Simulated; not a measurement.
Values are calculated unless marked as measured or tabulated.
Md IV, 98 electrons, occupied as [Rn] 5f10.5 6d0.5 7s1 (fractional occupations, a model configuration). Code: a radial shooting solver on a logarithmic mesh with Libxc functionals. Model: Dirac Kohn-Sham, PBE, spin-unpolarised, spherical densities, finite nucleus; open shells are shared between the two j in proportion to 2j + 1; Fermi nuclear charge, rms radius 5.89 fm (estimated from 0.836 A^(1/3) + 0.57 fm).

Normalised radial functions P(r) = r R(r) (large component), r in bohr:

```
   r/bohr * 6d5/2 (the largest magnitude, 0.768, reaches the edge; | marks zero)
 0.001481                             *
 0.002007                             *
 0.002742                             *
 0.003745                             *
 0.005117                             *
 0.006935                             *
 0.009474                             *
  0.01294                             *
  0.01768                             |*
  0.02416                             |*
  0.03274                             | *
  0.04473                             |   *
   0.0611                             |    *
  0.08348                             |     *
   0.1131                             |  *
   0.1546                           * |
   0.2111                     *       |
   0.2885                       *     |
   0.3909                             |  *
   0.5341                             |           *
   0.7296                             |        *
   0.9968                       *     |
    1.351        *                    |
    1.846  *                          |
    2.521       *                     |
    3.445                 *           |
    4.668                         *   |
    6.378                            *|
    8.713                             *
```

6d5/2: eigenvalue -26.863 eV, 3 radial nodes at r = 0.139, 0.361, 0.892 bohr, <r> = 2.18 bohr, 90 % of the charge inside 3.23 bohr.

Timing: the calculation behind this needed 0.24 s of wall time on one thread (processor not recorded).
